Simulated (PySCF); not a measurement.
Identify the unknown among the candidates.

All candidates are C7H12O.

| technique | computed result |
| --- | --- |
| Triplet | lowest triplet excitation (Tamm–Dancoff): 6.72 eV [TDA PBE0/def2-SVPD] |
| Polarisability | 81.0 au [PBE0/def2-SVPD] |
| 13C NMR | chemical shifts (computed TMS as zero) by class: 85.9 (1 C), 53.9 (1 C), 43.1 (2 C), 31.8 (1 C), 30.6 (1 C), 26.2 (1 C) ppm [GIAO PBE0/pcSseg-1] |
| Rotational structure | rotational constants A, B, C: 4.065, 1.723, 1.592 GHz [GFN2-xTB] |
| NMR, other nuclei | isotropic shieldings of nuclei other than C and H, by class: 286 (1 O) ppm [GIAO PBE0/pcSseg-1] |
| UV, first state | lowest singlet excitation: 6.81 eV (182 nm, f = 0.001) [TDDFT PBE0/def2-SVPD] |

Electronic properties: PySCF, gas phase, density fitting. Levels stand in brackets. Isolated species at its GFN2-xTB geometry (one conformer only). NMR classes are plain means over equivalent atoms (diastereotopic ones count apart unless rotation or inversion swaps them), as if these changed places fast.

**Question.** Which candidate is it?
A. `CO[C@]12CC[C@H](C1)C2`
B. `O=CC1CCCCC1`
C. `CO[C@H]1CC=CCC1`
D. `C[C@@H](C=O)C1CCC1`

**Answer.** A. It is `CO[C@]12CC[C@H](C1)C2`. Numbering: `[CH3:1][O:2][C@:3]12[CH2:4][CH2:5][C@H:6]([CH2:7]1)[CH2:8]2`. Its formula, C7H12O, gives 2 degrees of unsaturation: 2 rings and 0 π bonds in the structure found. 7 carbons fall into 6 classes; from least to most shielded: ring sp3 carbon bound to oxygen [C3] (85.9 ppm), methoxy carbon [C1] (53.9 ppm), four-membered-ring carbon [C7/C8] (43.1 ppm, 2 C, up to 4.4 ppm apart in this geometry), ring CH2 carbon [C5] (31.8 ppm), sp3 carbon at a ring junction [C6] (30.6 ppm), ring CH2 carbon [C4] (26.2 ppm). The other shieldings belong to: 286 ppm, ether oxygen [O2]. The optimised geometry has point group C1 and is an asymmetric top.

The others, at the same levels:
- `O=CC1CCCCC1` fails: it has 5 carbon classes against 6; its computed 13C shifts are 211.1 (1 C), 51.2 (1 C), 30.4 (1 C), 29.0 (2 C), 26.9 (2 C) ppm, lowest singlet excitation is 4.27 eV (291 nm, f = 0.000) (against 6.81 eV) and lowest triplet excitation (Tamm–Dancoff) is 3.64 eV (against 6.72 eV).
- `C[C@@H](C=O)C1CCC1` fails: it has 7 carbon classes against 6; its computed 13C shifts are 209.2 (1 C), 60.1 (1 C), 35.1 (1 C), 27.1 (1 C), 25.6 (1 C), 16.7 (1 C), 13.1 (1 C) ppm, rotational constant A is 3.229 GHz (against 4.065 GHz) and smallest rotational constant is 1.092 GHz (against 1.592 GHz).
- `CO[C@H]1CC=CCC1` fails: it has 7 carbon classes against 6; its computed 13C shifts are 135.0 (1 C), 132.3 (1 C), 80.8 (1 C), 58.1 (1 C), 34.6 (1 C), 33.8 (1 C), 30.0 (1 C) ppm, rotational constant A is 4.250 GHz (against 4.065 GHz) and smallest rotational constant is 1.145 GHz (against 1.592 GHz).

Each candidate is one conformer, not necessarily the lowest. The conformers computed, where there is a choice (atom-mapped SMILES and torsion angles):
- `[CH3:1][C@@H:2]([CH:3]=[O:4])[CH:5]1[CH2:6][CH2:7][CH2:8]1`: C1–C2–C3–O4 -130°, C1–C2–C5–C6 70°

The conformers of `CO[C@]12CC[C@H](C1)C2`, `O=CC1CCCCC1` and `CO[C@H]1CC=CCC1` aren't listed.

Wall-clock times with 20 atoms in the input: PBE0/pcSseg-1 NMR shielding (4 runs), 30 to 65 s each; TDDFT PBE0/def2-SVPD (2 runs), 51 s to 1.8 min each. They ran on one thread of AMD EPYC 7R13 or Arm Neoverse N1 (where recorded). This isn't a like-for-like benchmark. Some hosts were shared with other jobs.
